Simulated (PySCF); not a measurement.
From one molecule to another.

First species: C5H10N2OSi.
InChI=1S/C5H10N2OSi/c6-5-9(8)7-3-1-2-4-7/h8-9H,1-4H2/t9-/m1/s1

Second species: RuCp(CO)2(CN), C₈H₅NO₂Ru (singlet state).
Geometry (PBE0-D3(BJ)/def2-SVP, Å), atoms numbered from 1 in this order:
```
atom  x, y, z in Å
Ru1    0.1027    0.0382   -0.6061
C2     0.6003   -0.8918    1.3761
C3    -0.8162   -0.8575    1.2504
C4    -1.2300    0.4978    1.1465
C5    -0.0542    1.3202    1.2317
C6     1.0689    0.4667    1.3741
H7     1.2110   -1.7859    1.4855
H8    -1.4683   -1.7271    1.1821
H9    -2.2559    0.8477    1.0482
H10   -0.0319    2.4087    1.2073
H11    2.1054    0.7858    1.4753
C12    1.6528   -0.2770   -1.5987
O13    2.6166   -0.4717   -2.1797
C14   -0.5035    1.2723   -1.8708
O15   -0.8835    2.0456   -2.6206
C16   -0.7962   -1.4025   -1.6466
N17   -1.3464   -2.2699   -2.1944
```

Levels: PBE0/def2-SVPD for HOMO energy, LUMO energy, HOMO–LUMO gap and static isotropic polarisability; TDDFT PBE0/def2-SVPD for lowest singlet excitation; TDA PBE0/def2-SVPD for lowest triplet excitation (Tamm–Dancoff). Geometries: PBE0-D3(BJ)/def2-SVP. All species are isolated and taken at one optimised geometry (atoms past krypton carry core potentials, spin–orbit coupling is left out); the electronic structure was computed with PySCF and density fitting.

Problem. Which has the higher S1 energy?

Solution. The first: 5.12 eV against 4.40 eV, a difference of 0.72 eV.

Problem. Which has the higher HOMO energy?

Solution. The first: -6.89 eV against -7.40 eV, a difference of 0.51 eV.

Problem. Which has the higher T1 energy?

Solution. The first: 4.79 eV against 3.95 eV, a difference of 0.84 eV.

Problem. Which has the higher HOMO–LUMO gap?

Solution. The first: 6.23 eV against 5.94 eV, a difference of 0.29 eV.

Problem. Which has the higher LUMO energy?

Solution. The first: -0.66 eV against -1.46 eV, a difference of 0.80 eV.

Problem. Which of the two has the higher static isotropic polarisability, and by how much?

Solution. The second: 125.6 au against 95.5 au, a difference of 30.1 au.

On the first: In wavenumbers S1 is 41300 cm⁻¹ (1 eV = 8065.54 cm⁻¹). S1 lies 1.11 eV below the HOMO–LUMO gap; its leading configuration is HOMO→LUMO, weight 0.95.

On the second: The vertical singlet–triplet gap S1 − T1 is 0.45 eV (TDDFT singlet less Tamm–Dancoff triplet; S1: HOMO→LUMO+1, weight 0.60; T1: HOMO→LUMO, weight 0.83). S1 lies 1.54 eV below the HOMO–LUMO gap; its leading configuration is HOMO→LUMO+1, weight 0.60. Atoms past krypton carry effective core potentials; spin–orbit coupling is left out.

One conformer stands for the species.

Run times: of two timed runs behind this (TDDFT PBE0/def2-SVPD; inputs of 17 to 19 atoms), the shorter took 5.7 min of wall time and the longer 6.4 min, on one thread of Intel Xeon at 2.5 GHz. The hosts were shared with other jobs, which can slow a run.
